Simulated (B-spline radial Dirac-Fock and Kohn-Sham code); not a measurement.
**Core-hole lifetimes of Pu⁷⁺**

System: Pu⁷⁺, [Xe] 4f14 5d10 5f3 6s2 6p4.

The run's input, task.json:

```json
{"items": [{
  "Z": 94,
  "q": 7,
  "cfg": [[1, 0, 2], [2, 0, 2], [2, 1, 6], [3, 0, 2], [3, 1, 6], [3, 2, 10], [4, 0, 2], [4, 1, 6], [4, 2, 10], [4, 3, 14], [5, 0, 2], [5, 1, 6], [5, 2, 10], [5, 3, 3], [6, 0, 2], [6, 1, 4]],
  "A": 244,
  "rrms": 5.8948,
  "do": ["binding", "quiet", "decay"],
  "holes": ["K", "L1", "L2", "L3", "M1", "M2", "M3", "M4", "M5", "N1", "N2", "N3", "N4", "N5", "N6", "N7"]
}]}
```

Command: `python xray_run.py task.json out`

These are calculated numbers from a radial finite-basis atomic code; the model is independent-particle rates on relativistic LDA orbitals of the hole state (multipoles up to L = 3, Coulomb Auger matrix elements, transition energies from Dirac-Fock).

Partial widths are in eV. Coster-Kronig decay leaves a hole in the same principal shell; its rates are the weakest part of the model, often 1.5 to 2.5 times too large and more for N holes. Holes without an open Auger channel, or with an unreliable SCF state, are not listed.

```
hole  radiative  Auger  Coster-Kronig  total  fluorescence yield  lifetime (fs)
   K       99.0   2.13              0    101               0.979        0.00651
  L1       2.74   2.28           11.6   16.6               0.165         0.0397
  L2       4.72   3.13           1.17   9.02               0.523         0.0729
  L3       3.96   4.70              0   8.66               0.457         0.0760
  M1      0.132   1.70           17.6   19.4             0.00679         0.0339
  M2      0.143   1.79           13.0   15.0             0.00956         0.0439
  M3      0.160   2.54           8.37   11.1              0.0145         0.0595
  M4      0.207   3.48         0.0663   3.75              0.0552          0.175
  M5      0.191   3.73              0   3.92              0.0488          0.168
  N1    0.00785  0.466           9.82   10.3            0.000763         0.0639
  N2    0.00987  0.495           7.68   8.19             0.00120         0.0804
  N3    0.00703  0.564           6.42   6.99             0.00101         0.0942
  N4    0.00457  0.689           4.19   4.89            0.000935          0.135
  N5    0.00351  0.777           4.46   5.24            0.000670          0.126
  N6   0.000155  0.182              0  0.182            0.000853           3.62
  N7   0.000140  0.183              0  0.183            0.000769           3.60
```
